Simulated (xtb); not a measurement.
xtb was given this input:
```
$ xtb mol.xyz --gfn 2 --uhf 1 --alpb dmso --json

# file mol.xyz
12

C      1.83837788     0.50768624     0.14523692
N      0.47015236     0.43049383     0.36749993
C     -0.35118331    -0.32436927    -0.54864423
C     -1.73716938    -0.54538228     0.04424207
H      2.31059317    -0.39053467    -0.20746643
H      2.38702468     1.14489471     0.81266347
H      0.05420302     1.31043497     0.64595892
H     -0.44485095     0.17886649    -1.52564641
H      0.14296480    -1.28515797    -0.71687676
H     -1.65803034    -1.04878092     1.00444777
H     -2.33823590    -1.15637235    -0.62364002
H     -2.24488629     0.40558487     0.19305125
```

**Question.** What does this run give for the total energy, partial charges in atom order, dipole moment?

**Answer.** 
```json
{
  "total_energy": "-13.3459 Eh",
  "partial_charges_in_atom_order": "C1 -0.12, N2 -0.17, C3 0.01, C4 -0.12, H5 0.00, H6 0.00, H7 0.17, H8 0.03, H9 0.05, H10 0.05, H11 0.05, H12 0.05",
  "dipole_moment": "1.83 D"
}
```
